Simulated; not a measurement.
CH$_{6}$FGaOSi (`[OH][Ga]([F])[CH2][SiH3]`), relaxed with RKS PBE0-D4/def2-TZVP from a PBE-D4/def2-SVP geometry. The force threshold is 0.005 eV/Å; the program also tests the step.

Total charge 0; spin multiplicity 1.

Start:

```xyz
11

O    -2.428   -1.132   -0.468
Ga   -1.549    0.383   -0.069
F    -2.518    1.800   -0.495
C     0.236    0.630    0.708
Si    1.603   -0.238   -0.270
H    -1.894   -1.925   -0.275
H     0.208    0.232    1.745
H     0.420    1.723    0.765
H     1.328   -1.721   -0.313
H     1.638    0.274   -1.685
H     2.957   -0.026    0.356
```

```
         step  energy (eV)  largest force (eV/Å)  largest move (Å)
            1  -66143.1914                 0.614             0.000
            2  -66143.2278                 0.284             0.023
            3  -66143.2321                 0.104             0.030
            4  -66143.2331                 0.040             0.022
            5  -66143.2335                 0.033             0.007
            6  -66143.2336                 0.021             0.006
            7  -66143.2337                 0.009             0.010
            8  -66143.2338                 0.008             0.008
            9  -66143.2338                 0.012             0.017
           10  -66143.2339                 0.013             0.035
           11  -66143.2339                 0.043             0.060
           12  -66143.2341                 0.048             0.014
           13  -66143.2342                 0.010             0.017
           14  -66143.2343                 0.009             0.025
15 (rejected)  -66143.2342                 0.091             0.079
           16  -66143.2344                 0.021             0.039
           17  -66143.2344                 0.019             0.011
           18  -66143.2344                 0.009             0.021
           19  -66143.2344                 0.004             0.014
           20  -66143.2344                 0.004             0.008
21 (rejected)  -66143.2344                 0.005             0.009
           22  -66143.2344                 0.001             0.001
```

End:

```xyz
11

O    -2.488   -1.110   -0.356
Ga   -1.525    0.360   -0.105
F    -2.365    1.765   -0.727
C     0.229    0.567    0.710
Si    1.620   -0.186   -0.290
H    -2.062   -1.917   -0.061
H     0.203    0.093    1.696
H     0.399    1.637    0.851
H     1.390   -1.649   -0.439
H     1.664    0.418   -1.648
H     2.936    0.022    0.370
```

Hardware: 4 threads of an Arm Neoverse V2 on a shared host. Wall time 94 s, peak host memory 0.66 GiB.
